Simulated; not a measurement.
Starting geometry of a relaxation: LaCl2 (intended: SMILES [Cl][La][Cl]), all coordinates scaled by 0.88.

```xyz
3

La     0.5712    -0.0376     0.6774
Cl     1.0287     0.3178    -1.4323
Cl    -1.5999    -0.2802     0.7549
```
Charge 0, spin multiplicity 2.

The numbers are results of PBE0/def2-TZVP with def2 ECPs, unrestricted, not measurements.

After 7 energy evaluations the energy has fallen by 67.1 kcal/mol and the intended bonds are there. The end point (C2v): minimum.

Final geometry:
```xyz
3

La     0.5907    -0.0387     0.6996
Cl     1.3555     0.3949    -1.7230
Cl    -1.9462    -0.3561     1.0234
```

At the end point <S²> = 0.75. Spin–orbit coupling is left out, which matters for heavy atoms. The multiplicity was held at 2; other spin states were not compared, and one may lie lower. Bonds are judged by distance (1.2 times the sum of covalent radii, 1.32 for bridging hydrogen, 1.5 where pieces are held stiffly; atoms across a flat four-ring of two O, N, S or halogen bridges, and doubly bridged s-block atoms, are not joined).
